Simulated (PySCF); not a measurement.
Compound: C₃H₃F₃O₂.
Geometry (PBE0-D3(BJ)/def2-TZVP, Å), atoms numbered from 1 in this order:
```xyz
11
C3H3F3O2 angstrom
C     -1.851    0.112    0.461
O     -0.483    0.522    0.384
C      0.363   -0.410   -0.013
O      0.107   -1.537   -0.307
C      1.794    0.172   -0.047
F      1.846    1.249   -0.830
F      2.177    0.530    1.180
F      2.646   -0.727   -0.508
H     -1.962   -0.688    1.193
H     -2.403    0.995    0.769
H     -2.193   -0.239   -0.512
```

Computed with PySCF at wB97X-D/pcSseg-2, non-relativistic, on one gas-phase PBE0-D3(BJ)/def2-TZVP geometry that isn't relaxed in the solvent. The solvent is an IEF-PCM continuum (cavity from Bondi-type radii × 1.2). Specific hydrogen bonds and non-electrostatic terms are outside this model.

Gas phase at wB97X-D/pcSseg-2: HOMO -10.97 eV, LUMO 0.99 eV, dipole 2.98 D.

Task: What does the continuum do to the energy, the frontier levels and the dipole at wB97X-D/pcSseg-2 in chloroform?

Result: 
| solvent | ε | E(solvent) − E(gas) (kcal/mol) | polarisation term (kcal/mol) | distortion of the solute (kcal/mol) | HOMO (eV) | LUMO (eV) | dipole (D) |
| --- | --- | --- | --- | --- | --- | --- | --- |
| chloroform | 4.711 | -3.44 | -3.75 | 0.31 | -11.01 | 1.02 | 3.40 |

Polarisation term: ½ Σ q·V over the induced surface charges. Distortion: the rise of the solute's own energy as its density leaves the gas-phase optimum.

Task: Which radius a makes the point-dipole formula ΔE = −[(ε − 1)/(2ε + 1)]·μ²/a³ give the value in chloroform, with the gas-phase dipole?

Result: μ = 1.171 au and |ΔE| = 0.00548 Eh give a = 2.36 Å; the farthest nucleus lies 2.82 Å from the centroid of the nuclei, so such a sphere wouldn't even hold the nuclei. The formula assumes a rigid point dipole at the centre of a sphere.

Task: Give the dipole vector in the frame of the coordinates (D, pointing from negative to positive charge), gas and chloroform.

Result: Gas (-2.73, 0.99, 0.67), solvent (-3.08, 1.21, 0.78). Its length changes by +14 % and its direction by 1°.

Time: 2.2 min wall, 3.9 min CPU; peak memory 2.3 GiB. Hardware: 2 threads of an Intel Xeon at 2.50 GHz, no GPU, shared host with 64 logical CPUs at a one-minute load of 56. This is the whole shielding run at wB97X-D/pcSseg-2 in chloroform, SCF included.

The pairwise dispersion term of wB97X-D wasn't added to the energies; at a given geometry it leaves orbitals and properties as they are.
